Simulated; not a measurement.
CH4Ge, SMILES `[CH3][GeH]` (lower singlet) (charge 0, multiplicity 1). This singlet lies 1.08 eV below the relaxed triplet at the level frozen-core CCSD(T)/cc-pVTZ.

Cartesian coordinates (Å):
```xyz
6

C     -0.5588    -0.0305    -0.0438
Ge     1.2432    -0.7576    -0.4698
H     -0.6869     0.0120     1.0434
H     -1.3658    -0.6186    -0.4804
H     -0.6279     1.0030    -0.4006
H      1.9963     0.3917     0.3511
```
Charge 0, multiplicity 1.

The restricted HF start is unstable towards unrestricted orbitals.

Give the natural occupations of the active orbitals, the CASSCF energy and the corrected energy for the program with frozen-core SC-NEVPT2@CASSCF(2e,2o)/cc-pVTZ // PBE0-D3(BJ)/def2-TZVP.


The natural occupations is 1.93, 0.07, the CASSCF energy is -2115.5916 Ha and the corrected energy is -2115.9312 Ha.
